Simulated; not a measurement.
Results of a calculation; reference values are marked as such.
Species: Hg4+. Configuration: [Xe] 4f14 5d8 (the NIST ground configuration).

Level of theory: Dirac Kohn-Sham, LDA (Slater exchange, Perdew-Wang correlation), spin-unpolarised, spherical densities, point nucleus; open shells fill j = l - 1/2 first (a radial shooting solver on a logarithmic mesh with Libxc functionals).

Energy parts (hartree):
total: -19647.1529
kinetic: 22671.3663
electron-nucleus: -49446.8177
Hartree: 7489.4268
exchange-correlation: -361.1283

Orbitals (lengths in bohr, moments of r in powers of bohr; r(max) is where P^2 peaks):
| orbital | occ. | eigenvalue (hartree) | r(max) | <r> |
|---|---|---|---|---|
| 1s1/2 | 2 | -3051.421 | 0.01022 | 0.01659 |
| 2s1/2 | 2 | -541.9624 | 0.05938 | 0.06927 |
| 2p1/2 | 2 | -520.1387 | 0.04362 | 0.05694 |
| 2p3/2 | 4 | -448.6241 | 0.05112 | 0.06561 |
| 3s1/2 | 2 | -130.0121 | 0.1671 | 0.1802 |
| 3p1/2 | 2 | -120.1773 | 0.1558 | 0.1705 |
| 3p3/2 | 4 | -104.3395 | 0.1711 | 0.1864 |
| 3d3/2 | 4 | -88.03011 | 0.1330 | 0.1622 |
| 3d5/2 | 6 | -84.63446 | 0.1371 | 0.1670 |
| 4s1/2 | 2 | -30.01888 | 0.3763 | 0.3993 |
| 4p1/2 | 2 | -25.80614 | 0.3742 | 0.4012 |
| 4p3/2 | 4 | -21.97196 | 0.4055 | 0.4357 |
| 4d3/2 | 4 | -15.08056 | 0.3976 | 0.4426 |
| 4d5/2 | 6 | -14.36571 | 0.4072 | 0.4538 |
| 4f5/2 | 6 | -5.48517 | 0.3636 | 0.4787 |
| 4f7/2 | 8 | -5.33072 | 0.3682 | 0.4854 |
| 5s1/2 | 2 | -6.19303 | 0.8266 | 0.8972 |
| 5p1/2 | 2 | -4.78812 | 0.8699 | 0.9622 |
| 5p3/2 | 4 | -4.09402 | 0.9480 | 1.053 |
| 5d3/2 | 4 | -2.15658 | 1.116 | 1.319 |
| 5d5/2 | 4 | -2.07446 | 1.148 | 1.358 |
| 6s1/2 | 0 | -1.69432 | 1.930 | 2.100 |
| 6p1/2 | 0 | -1.34458 | 2.164 | 2.369 |
| 6p3/2 | 0 | -1.23394 | 2.345 | 2.549 |

The highest occupied level is 5d5/2 at -56.449 eV. Summed over all electrons, <r^2> = 33.88 bohr^2, which gives a Langevin (diamagnetic) susceptibility term of -26.8 x 10^-6 cm^3/mol.

Cost: the run behind this took 0.32 s on one thread (processor not recorded).
